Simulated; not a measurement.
Species: neutral polonium. Configuration: [Hg] 6p4.

Method: Dirac Kohn-Sham, LDA (Slater exchange, Perdew-Wang correlation), spin-unpolarised, spherical densities, finite nucleus; open shells fill j = l - 1/2 first; Fermi nuclear charge, rms radius 5.5628 fm; computed with a radial shooting solver on a logarithmic mesh with Libxc functionals.

Energy parts (hartree):
part                       energy
total                 -22228.6729
kinetic                26074.8003
electron-nucleus      -56435.6787
Hartree                 8527.3652
exchange-correlation    -395.1598

Orbitals (lengths in bohr, moments of r in powers of bohr; r(max) is where P^2 peaks):
| orbital | occ. | eigenvalue (hartree) | <r^2> | <r> | r(max) | <1/r> | small-component weight |
|---|---|---|---|---|---|---|---|
| 1s1/2 | 2 | -3416.311 | 0.0003362 | 0.01555 | 0.009488 | 105.0 | 1.03e-01 |
| 2s1/2 | 2 | -616.1101 | 0.005025 | 0.06472 | 0.05552 | 26.09 | 2.39e-02 |
| 2p1/2 | 2 | -592.7242 | 0.003519 | 0.05293 | 0.04041 | 26.07 | 2.40e-02 |
| 2p3/2 | 4 | -502.5593 | 0.004697 | 0.06210 | 0.04837 | 20.52 | 2.10e-02 |
| 3s1/2 | 2 | -149.4796 | 0.03254 | 0.1683 | 0.1563 | 9.560 | 8.07e-03 |
| 3p1/2 | 2 | -138.7968 | 0.02947 | 0.1588 | 0.1453 | 9.479 | 8.03e-03 |
| 3p3/2 | 4 | -118.5439 | 0.03576 | 0.1755 | 0.1613 | 8.022 | 7.14e-03 |
| 3d3/2 | 4 | -100.9052 | 0.02717 | 0.1521 | 0.1249 | 7.926 | 7.04e-03 |
| 3d5/2 | 6 | -96.62421 | 0.02886 | 0.1572 | 0.1293 | 7.607 | 6.80e-03 |
| 4s1/2 | 2 | -34.70926 | 0.1549 | 0.3702 | 0.3503 | 4.073 | 2.82e-03 |
| 4p1/2 | 2 | -30.02964 | 0.1564 | 0.3705 | 0.3472 | 3.967 | 2.72e-03 |
| 4p3/2 | 4 | -24.99562 | 0.1870 | 0.4056 | 0.3796 | 3.460 | 2.38e-03 |
| 4d3/2 | 4 | -17.34856 | 0.1923 | 0.4081 | 0.3697 | 3.269 | 2.17e-03 |
| 4d5/2 | 6 | -16.40892 | 0.2027 | 0.4192 | 0.3794 | 3.156 | 2.09e-03 |
| 4f5/2 | 6 | -6.45132 | 0.2163 | 0.4262 | 0.3320 | 2.836 | 1.73e-03 |
| 5s1/2 | 2 | -6.27467 | 0.7343 | 0.8096 | 0.7535 | 1.723 | 7.95e-04 |
| 4f7/2 | 8 | -6.23147 | 0.2223 | 0.4322 | 0.3364 | 2.794 | 1.70e-03 |
| 5p1/2 | 2 | -4.61862 | 0.8303 | 0.8585 | 0.7858 | 1.604 | 7.07e-04 |
| 5p3/2 | 4 | -3.61220 | 1.011 | 0.9470 | 0.8617 | 1.417 | 5.94e-04 |
| 5d3/2 | 4 | -1.27553 | 1.537 | 1.155 | 0.9822 | 1.144 | 4.03e-04 |
| 5d5/2 | 6 | -1.14845 | 1.651 | 1.196 | 1.012 | 1.100 | 3.78e-04 |
| 6s1/2 | 2 | -0.61363 | 4.806 | 2.062 | 1.789 | 0.6289 | 1.33e-04 |
| 6p1/2 | 2 | -0.27009 | 7.498 | 2.551 | 2.094 | 0.5047 | 8.42e-05 |
| 6p3/2 | 2 | -0.18115 | 10.23 | 2.973 | 2.401 | 0.4286 | 6.07e-05 |
| 7s1/2 | 0 | -0.02414 | 57.77 | 7.036 | 5.644 | 0.1795 | 1.05e-05 |

The highest occupied level is 6p3/2 at -4.929 eV. The density falls to 0.001 e/bohr^3 at r = 4.70 bohr. Summed over all electrons, <r^2> = 75.31 bohr^2, which gives a Langevin (diamagnetic) susceptibility term of -59.6 x 10^-6 cm^3/mol.

Cost: the run behind this took 0.19 s on one thread (processor not recorded).
